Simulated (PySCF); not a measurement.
Choosing a molecule for a target property.

Species are written as SMILES; each is one conformer at its optimised geometry, gas phase, non-relativistic unless stated; the electronic structure was computed with PySCF and density fitting.

The conformers computed, where there is a choice (atom-mapped SMILES and torsion angles):
- `[CH:1]#[C:2][c:3]1[c:4]([O:5][SiH3:6])[cH:7][n:8][n:9]1[CH3:10]`: C3–C4–O5–Si6 -177°
- `[CH:1]#[C:2][c:3]1[cH:4][n:5]([SiH2:6][O:7][CH3:8])[cH:9][n:10]1`: C4–N5–Si6–O7 178°, N5–Si6–O7–C8 178°
- `[CH:1]#[C:2][Si@H:3]([O:4][CH3:5])[n:6]1[cH:7][cH:8][n:9][cH:10]1`: C2–Si3–O4–C5 35°, C2–Si3–N6–C7 50°

The conformers of `[SiH3]S[C@@H]1BCCCC1` aren't listed.

Question: Wanted: lowest triplet excitation (Tamm–Dancoff) above 3.9 eV (TDA PBE0/def2-SVPD) and HOMO–LUMO gap above 5.65 eV (PBE0/def2-SVPD), at PBE0-D3(BJ)/def2-SVP geometries. Which candidate meets both?
A. `C#Cc1c(O[SiH3])cnn1C`
B. `[SiH3]S[C@@H]1BCCCC1`
C. `C#Cc1cn([SiH2]OC)cn1`
D. `C#C[Si@H](OC)n1ccnc1`

Answer: D. Computed values:
| species | lowest triplet excitation (Tamm–Dancoff) | HOMO–LUMO gap |
| --- | --- | --- |
| C#Cc1c(O[SiH3])cnn1C | 3.50 eV | 5.73 eV |
| C#Cc1cn([SiH2]OC)cn1 | 3.69 eV | 6.09 eV |
| [SiH3]S[C@@H]1BCCCC1 | 4.05 eV | 5.58 eV |
| C#C[Si@H](OC)n1ccnc1 | 4.17 eV | 5.92 eV |

Cost: 4 timed runs behind this (TDDFT PBE0/def2-SVPD; inputs of 18 to 21 atoms) took 4.6 to 9.2 min of wall time each, on one thread of Intel Xeon at 2.7 GHz (where recorded). Some hosts were shared with other jobs, which can slow a run.
